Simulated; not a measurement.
Reactions of C$_{2}$H$_{6}$BClS (`CC(Cl)BS`).

Computed with an electronic-structure code on PBE0-D4/def2-TZVP structures; ΔE is electronic, products minus reactants. CBS: MP2 limit from def2 TZ/QZ plus the TZ coupled-cluster correction, frozen cores. This one scheme is used for every species. Functionals use def2-TZVPP. For Br outer-core shells are correlated without core-valence functions, which leaves a few kJ/mol of doubt a bond. Scalar relativity is left out up to krypton. One conformer a species, not always the lowest. Close contacts that the SMILES don't draw, and that count in the energies: O···B 1.68 Å in `BCO`.

```csv
reaction,B2PLYP (kcal/mol)
`CC(Cl)BS` + HBr → `CC(Br)BS` + HCl,-3.4
`CC(Cl)BS` + H₂ → `CCBS` + HCl,-19.2
`CC(Cl)BS` → `CB(S)CCl`,-11.6
`CC(Cl)BS` + `CC(C)[O][AlH][Cl]` → `SB[O][AlH][Cl]` + `CC(C)C(C)Cl`,-39.3
`CC(Cl)BS` + `BCO` → `BCBS` + `CC(O)Cl`,-14.7
```

Question: Give the CCSD(T)/CBS values in the same order. (Best estimate.)

Answer: the program gave: -4.0, -17.9, -11.4, -40.2, -13.8 kcal/mol.

Largest T1 diagnostic: 0.014, for `BCBS`.

Wall-clock times of runs on species here: PBE0-D4/def2-TZVP vibrational analysis (9 runs), 0.15 s to 5.5 min each. They ran on 2 threads of various AMD EPYC, Arm Neoverse and Intel Xeon processors (where recorded), plus one NVIDIA H100 GPU for one of the runs. Some shared hosts and GPUs; development build.
